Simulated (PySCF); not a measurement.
Cr(CO)6, C6CrO6 (singlet state).
Structure used (PBE0-D3(BJ)/def2-SVP), in Å, numbered top down from 1:
```
atom  x, y, z in Å
Cr1    0.0001   -0.0008    0.0006
C2    -0.0083   -0.0030    1.8884
O3    -0.0139   -0.0034    3.0300
C4     0.0080    0.0034   -1.8871
O5     0.0130    0.0069   -3.0287
C6     1.8879    0.0090    0.0073
O7     3.0294    0.0155    0.0101
C8    -1.8876   -0.0096   -0.0084
O9    -3.0292   -0.0144   -0.0148
C10   -0.0078    1.8868    0.0052
O11   -0.0128    3.0285    0.0073
C12    0.0083   -1.8887   -0.0035
O13    0.0131   -3.0303   -0.0062
```

Level of theory: PBE0-D3(BJ)/def2-SVP geometry optimisation, gas phase (PySCF).

(1) Which atoms are bound to Cr1, and at what distances?

(2) List the angles at Cr1.

(3) What is the shape at Cr1?

(4) What are the other bond lengths?

(5) Give some angles away from the centre.

(6) What are the rotational constants (commonest isotopes, rigid rotor)?

Answers

(1) 6 atoms: C10 1.888 Å, C4 1.888 Å, C8 1.888 Å, C6 1.888 Å, C2 1.888 Å, C12 1.888 Å. The nearest atom not counted as bound is O11, at 3.03 Å (others tie with it).

(2) 
| angle | degrees | distance of the outer atoms (Å) |
| --- | --- | --- |
| C10–Cr1–C12 | 180.0 | 3.78 |
| C2–Cr1–C4 | 179.9 | 3.78 |
| C6–Cr1–C8 | 179.9 | 3.78 |
| C2–Cr1–C12 | 90.1 | 2.67 |
| C2–Cr1–C6 | 90.1 | 2.67 |
| C6–Cr1–C12 | 90.1 | 2.67 |
| C8–Cr1–C10 | 90.0 | 2.67 |
| C2–Cr1–C8 | 90.0 | 2.67 |
| C4–Cr1–C10 | 90.0 | 2.67 |
| C4–Cr1–C12 | 90.0 | 2.67 |
| C8–Cr1–C12 | 90.0 | 2.67 |
| C4–Cr1–C8 | 90.0 | 2.67 |
| C4–Cr1–C6 | 90.0 | 2.67 |
| C6–Cr1–C10 | 89.9 | 2.67 |
| C2–Cr1–C10 | 89.9 | 2.67 |

(3) Octahedral: the three widest angles are 180.0°, 179.9° and 179.9°, the others run from 89.9° to 90.1°.

(4) C2–O3 and 5 like bonds 1.142 Å.

(5) Cr1–C2–O3 179.9°.

(6) A = 666.8, B = 666.6, C = 666.2 MHz: a spherical top.

Point group: Oh (every atom within 0.08 Å of its image). Charge 0, singlet. Stationary, but not proved a minimum.

Cost: about 2.8 min of CPU time on one thread; the machine was shared, so the figure is rough. This is the geometry optimisation.
The closed-shell solution of the metal species wasn't tested for stability.
